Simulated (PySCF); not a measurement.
H5O7Si2 (SMILES [O][Si](O)(O)O[Si](O)(O)O), doublet, geometry from GFN2-xTB.

Input for PySCF:
```python
from pyscf import gto, scf, dft

mol = gto.Mole()
mol.atom = '''
    O    -1.38566584    0.78660913    1.19374284
    Si   -1.44979382   -0.46813140    0.23735113
    O    -2.72428454   -0.73770735   -0.72031402
    O    -1.04288332   -1.88133176    0.90580808
    O    -0.20484634    0.13436120   -0.66872121
    Si    1.34533370    0.49601259   -0.26815213
    O     1.34062698    1.40711970    1.06276785
    O     2.23515150   -0.84507062   -0.08154727
    O     1.86220299    1.25294659   -1.59312161
    H    -3.07490152   -0.01432190   -1.23243207
    H    -1.44040589   -2.67660478    0.55969025
    H     0.48367677    1.57776362    1.46573652
    H     2.06165158   -1.42767514    0.65418423
    H     2.79000916    1.21508668   -1.80488245
'''
mol.basis = 'sto-3g'
mol.spin = 1
mol.verbose = 4
mol.build()

mf = dft.UKS(mol)
mf.xc = 'camb3lyp'
mf.kernel()
```

Give the <S^2> at the level CAMB3LYP/STO-3G run with PySCF.

0.753

What HOMO energy does CAMB3LYP/STO-3G give?

-5.43 eV

What is the computed total energy (CAMB3LYP/STO-3G)?

-1094.262086 Ha

Estimate the dipole moment that CAMB3LYP/STO-3G returns for this input.

2.01 D

What is the computed Mulliken (on the basis functions themselves) charges in atom order (CAMB3LYP/STO-3G)?

O1 -0.34, Si2 1.14, O3 -0.48, O4 -0.48, O5 -0.55, Si6 1.17, O7 -0.49, O8 -0.49, O9 -0.48, H10 0.20, H11 0.21, H12 0.20, H13 0.19, H14 0.20

What is the computed nuclear repulsion energy (CAMB3LYP/STO-3G)?

736.1816 Eh

These values belong to the state on which the SCF converged, which isn't shown to be the lowest.
